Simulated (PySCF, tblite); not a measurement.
Isomers of C3H7NSi2. Level: GFN2-xTB in tblite, geometry and Hessian alike; calculated harmonic values, unscaled, isolated species. Errors from tens to a few hundred cm⁻¹ against measured bands are possible. Modes of hydrogen on silicon can be 10 to 20 % off. One conformer each.

Electronic energies: PBE0/pcSseg-1 single points on the GFN2-xTB geometries (PySCF, gas phase).

```csv
SMILES,"electronic energy, lowest = 0 (kJ/mol)"
N#CC1[SiH2]C[SiH2]1,0.0
C=C[SiH2][SiH2]C#N,66.0
N#C/C([SiH3])=C/[SiH3],115.8
```

**Question.** How do GFN2-xTB zero-point energies change the relative energies?

**Answer.** 
```json
{"SMILES": "N#CC1[SiH2]C[SiH2]1", "ZPE (kJ/mol)": "220.4", "of it from modes above 1550 cm⁻¹": "122.5", "electronic (kJ/mol)": "0.0", "with ZPE, lowest = 0 (kJ/mol)": "0.0", "lowest mode (cm⁻¹)": "43", "rings": "1"}
{"SMILES": "C=C[SiH2][SiH2]C#N", "ZPE (kJ/mol)": "215.1", "of it from modes above 1550 cm⁻¹": "131.6", "electronic (kJ/mol)": "66.0", "with ZPE, lowest = 0 (kJ/mol)": "60.8", "lowest mode (cm⁻¹)": "29", "rings": "0"}
{"SMILES": "N#C/C([SiH3])=C/[SiH3]", "ZPE (kJ/mol)": "203.5", "of it from modes above 1550 cm⁻¹": "122.7", "electronic (kJ/mol)": "115.8", "with ZPE, lowest = 0 (kJ/mol)": "99.0", "lowest mode (cm⁻¹)": "37", "rings": "0"}
```

The zero-point energies span 16.9 kJ/mol, from `N#C/C([SiH3])=C/[SiH3]` to `N#CC1[SiH2]C[SiH2]1`. The order is unchanged.

**Question.** And how do the electronic energies of GFN2-xTB itself compare?

**Answer.** `N#CC1[SiH2]C[SiH2]1` 0.0; `C=C[SiH2][SiH2]C#N` 101.7; `N#C/C([SiH3])=C/[SiH3]` 16.2 kJ/mol, lowest = 0. Against the energies above, taken from the same isomer `N#CC1[SiH2]C[SiH2]1`, the largest difference is 99.6 kJ/mol.

Wall-clock times with 13 atoms in the input, where recorded: PBE0/pcSseg-1 NMR shielding in PySCF (3 runs), 12 to 37 s each. They ran on one thread of Arm Neoverse N1 or Arm Neoverse V2 (where recorded). Some hosts were shared with other jobs.
